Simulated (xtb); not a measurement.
H$_{2}$Al$_{2}$F$_{4}$, singlet, geometry from GFN2-xTB (such geometries of metal compounds can be far from the true shape).

The xtb input:
```
$ xtb mol.xyz --gfn 1 --gbsa toluene --json

# file mol.xyz
8

Al     1.26899936     0.00390037     0.00215817
Al    -1.26899936    -0.00390037    -0.00215817
H     -0.00373604     1.21325691     0.00411433
F      2.02790463     0.00134015     1.44625611
F      2.03278201     0.01114068    -1.43935016
H      0.00373604    -1.21325691    -0.00411433
F     -2.03278201    -0.01114068     1.43935016
F     -2.02790463    -0.00134015    -1.44625611
```

**Question.** What does this run give for the partial charges in atom order, HOMO-LUMO gap, dipole moment, total energy?

**Answer.** 
The partial charges in atom order is Al1 0.70, Al2 0.70, H3 -0.07, F4 -0.32, F5 -0.32, H6 -0.07, F7 -0.32, F8 -0.32 and the HOMO-LUMO gap comes out as 3.26 eV. The dipole moment is 0.00 D and the total energy is -24.4996 Eh.
